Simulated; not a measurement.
Species: Np XIV. Configuration: [Hg].

Method: scalar-relativistic Kohn-Sham, PBE, spin-unpolarised, spherical densities, point nucleus; computed with a radial shooting solver on a logarithmic mesh with Libxc functionals.

Energy parts (hartree):
total: -28725.0001
kinetic: 33999.6861
electron-nucleus: -72280.5303
Hartree: 10029.2894
exchange-correlation: -473.4453

Orbitals (lengths in bohr, moments of r in powers of bohr; <r^-3> diverges for s and p1/2):
1s: occ. 2; eigenvalue (hartree) -4389.488; <r> 0.01341; <r^4> 1.841e-07; <1/r> 125.5
2s: occ. 2; eigenvalue (hartree) -830.5123; <r> 0.05633; <r^4> 0.00002509; <1/r> 29.57
2p: occ. 6; eigenvalue (hartree) -688.1362; <r> 0.05269; <r^4> 0.00002317; <r^-3> 49790; <1/r> 24.49
3s: occ. 2; eigenvalue (hartree) -216.3309; <r> 0.1454; <r^4> 0.0008847; <1/r> 10.88
3p: occ. 6; eigenvalue (hartree) -176.9379; <r> 0.1500; <r^4> 0.001066; <r^-3> 12130; <1/r> 9.459
3d: occ. 10; eigenvalue (hartree) -143.4805; <r> 0.1365; <r^4> 0.0008244; <r^-3> 1333; <1/r> 8.765
4s: occ. 2; eigenvalue (hartree) -61.28019; <r> 0.3143; <r^4> 0.01774; <1/r> 4.754
4p: occ. 6; eigenvalue (hartree) -48.41486; <r> 0.3391; <r^4> 0.02479; <r^-3> 3213; <1/r> 4.167
4d: occ. 10; eigenvalue (hartree) -35.71435; <r> 0.3515; <r^4> 0.03097; <r^-3> 323.0; <1/r> 3.766
4f: occ. 14; eigenvalue (hartree) -22.33721; <r> 0.3462; <r^4> 0.03470; <r^-3> 72.67; <1/r> 3.426
5s: occ. 2; eigenvalue (hartree) -19.55934; <r> 0.6474; <r^4> 0.3041; <1/r> 2.167
5p: occ. 6; eigenvalue (hartree) -15.49659; <r> 0.7241; <r^4> 0.4837; <r^-3> 795.1; <1/r> 1.880
5d: occ. 10; eigenvalue (hartree) -11.22519; <r> 0.8265; <r^4> 0.8573; <r^-3> 68.95; <1/r> 1.601
6s: occ. 2; eigenvalue (hartree) -8.43812; <r> 1.258; <r^4> 4.134; <1/r> 1.071

The highest occupied level is 6s at -229.61 eV. Summed over all electrons, <r^2> = 20.50 bohr^2, which gives a Langevin (diamagnetic) susceptibility term of -16.2 x 10^-6 cm^3/mol.

Cost: the calculation behind this took 0.16 s on one thread (processor not recorded).
